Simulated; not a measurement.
All-electron atom: Ds in [Rn] 5f13.5 6d10 7s0.5 (fractional occupations, a model configuration). All-electron calculation, scalar-relativistic Kohn-Sham, r2SCAN, spin-polarised, spherical densities, finite nucleus; open shells are filled with parallel spins first (spin-orbit coupling, left out, can overturn this in heavy ions); meta-GGA in the generalised Kohn-Sham scheme; Fermi nuclear charge, rms radius 6.05 fm (estimated from 0.836 A^(1/3) + 0.57 fm). Program: a radial shooting solver on a logarithmic mesh with Libxc functionals.

Radial electron density D(r) = 4 pi r^2 rho(r):

| r (bohr) | D(r) (e/bohr) | spin D(r) |
|---|---|---|
| 0.001873 | 106.9 | 0.00178 |
| 0.002559 | 133.0 | 0.00203 |
| 0.003496 | 156.2 | 0.00205 |
| 0.004776 | 170.4 | 0.00169 |
| 0.006524 | 170.0 | 0.000928 |
| 0.008913 | 156.6 | 0.0000737 |
| 0.01218 | 144.7 | -0.0000509 |
| 0.01664 | 157.1 | 0.00132 |
| 0.02273 | 198.5 | 0.00326 |
| 0.0313 | 229.3 | 0.00251 |
| 0.04276 | 206.2 | -0.000149 |
| 0.05841 | 181.3 | 0.00877 |
| 0.0798 | 216.6 | 0.0469 |
| 0.109 | 213.4 | 0.131 |
| 0.1489 | 155.5 | 0.258 |
| 0.2035 | 173.6 | 0.243 |
| 0.278 | 140.3 | 0.0288 |
| 0.3798 | 72.84 | 0.148 |
| 0.5188 | 72.08 | 0.671 |
| 0.7088 | 49.99 | 0.870 |
| 0.9683 | 27.16 | 0.414 |
| 1.333 | 15.81 | 0.0662 |
| 1.822 | 7.785 | 0.206 |
| 2.489 | 3.086 | 0.261 |
| 3.4 | 0.8988 | 0.124 |
| 4.645 | 0.1601 | 0.0253 |
| 6.346 | 0.01446 | 0.00198 |
| 8.669 | 0.0005448 | 0.0000389 |

D(r) has 5 maxima, at r = 0.00556, 0.0321, 0.0929, 0.219, 0.507 bohr, and minima at 0.0127, 0.0570, 0.159, 0.418 bohr, inside which lie 1.78, 10.57, 30.26, 62.66 electrons.

The calculation behind this took 0.42 s (wall time) on one thread (processor not recorded).
